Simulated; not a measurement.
Born–Oppenheimer molecular dynamics of AlF$_{4}$ (5 atoms, charge -1, multiplicity 1). It starts from a relaxed structure.

Method: RKS PBE/STO-3G.

```yaml
ensemble: NVT, Nosé–Hoover chain
time_step: 1 fs
steps_asked: 250
set_temperature: 300 K
thermostat: time constant 100 fs, chain length 3
seed: 526135
```

First frame:

```xyz
5
Properties=species:S:1:pos:R:3
F 0.313 -0.221 -1.645
F 1.184 1.001 0.670
Al 0.000 0.000 0.000
F -1.518 0.716 0.191
F 0.021 -1.496 0.785
```

Q: What does the run give?

A: The run went to its last step.

```
steps done                                               : 250
time covered                                             : 250 fs
mean temperature over the second half                    : 303 K
spread of the potential energy over the second half      : 11.3 meV per atom
mean potential energy of the second half above the start : 23.5 meV per atom
```

The conserved energy stayed within 0.24 meV per atom of its start (net change 0.19 meV per atom), so the integration is sound. A run of 0.25 ps of so small a system gives no equilibrium averages. Limits of this set-up: minimal basis, an anion without diffuse functions.

Q: What happens to the structure?

A: The same pairs are bonded in the first frame and the last. Pairs count as bonded within 1.25 times the sum of covalent radii (0.12 Å more for H–H). This is one draw of velocities; another would differ in detail.

Q: How do temperature and energy run in time?

A: 
| time (fs) | T (K) | potential energy less start (eV) | conserved less start (meV/atom) |
| --- | --- | --- | --- |
| 0 | 300 | 0.000 | 0.00 |
| 22 | 162 | 0.055 | 0.03 |
| 44 | 68 | 0.095 | 0.09 |
| 66 | 102 | 0.090 | 0.11 |
| 88 | 180 | 0.073 | 0.06 |
| 110 | 333 | 0.033 | 0.02 |
| 132 | 307 | 0.068 | 0.02 |
| 154 | 280 | 0.099 | 0.07 |
| 176 | 292 | 0.122 | 0.16 |
| 198 | 86 | 0.219 | 0.22 |
| 220 | 263 | 0.157 | 0.13 |
| 242 | 578 | 0.043 | 0.01 |

Time of the run: 2.7 min on 1 thread of Arm Neoverse V2 (shared host), peak memory 0.075 GiB.
